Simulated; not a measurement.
Q: The mean radii <r> (bohr) of the occupied orbitals of an atom or ion are listed with their occupations. Calculated with a radial shooting solver on a logarithmic mesh with Libxc functionals: Dirac Kohn-Sham, PBE, spin-unpolarised, spherical densities, finite nucleus; Fermi nuclear charge, rms radius of each element as measured or else 0.836 A^(1/3) + 0.57 fm.

| orbital | occ. | <r> |
|---|---|---|
| 1s1/2 | 2 | 0.008990 |
| 2s1/2 | 2 | 0.03680 |
| 2p1/2 | 2 | 0.02801 |
| 2p3/2 | 4 | 0.04237 |
| 3s1/2 | 2 | 0.09839 |
| 3p1/2 | 2 | 0.09029 |
| 3p3/2 | 4 | 0.1159 |
| 3d3/2 | 4 | 0.09851 |
| 3d5/2 | 6 | 0.1053 |
| 4s1/2 | 2 | 0.2113 |
| 4p1/2 | 2 | 0.2060 |
| 4p3/2 | 4 | 0.2522 |
| 4d3/2 | 4 | 0.2430 |
| 4d5/2 | 6 | 0.2548 |
| 4f5/2 | 6 | 0.2337 |
| 4f7/2 | 8 | 0.2392 |
| 5s1/2 | 2 | 0.4151 |
| 5p1/2 | 2 | 0.4191 |
| 5p3/2 | 4 | 0.5071 |
| 5d3/2 | 4 | 0.5307 |
| 5d5/2 | 6 | 0.5555 |
| 6s1/2 | 2 | 0.8251 |
| 6p1/2 | 2 | 0.8674 |
| 5f5/2 | 6 | 0.6200 |
| 5f7/2 | 8 | 0.6344 |
| 6p3/2 | 4 | 1.081 |
| 6d3/2 | 4 | 1.310 |
| 6d5/2 | 6 | 1.398 |
| 7s1/2 | 2 | 1.890 |
| 7p1/2 | 2 | 2.217 |
| 7p3/2 | 3 | 3.185 |

Name the element and its charge. Open shells, if any, fill j = l - 1/2 first.

A: Z = 117, tennessine, charge 0: Ts in [Rn] 5f14 6d10 7s2 7p5. The 1s radius gives Z: for a bare nucleus <r> = (2 gamma + 1)/(2Z) with gamma = sqrt(1 - (Z/c)^2), 0.008723 bohr for Z = 117, and screening makes it slightly larger (0.008990 here). The occupations add up to 117, and the charge is Z minus that.

Cost: the calculation behind this needed 0.21 s (wall time) on one thread (processor not recorded).
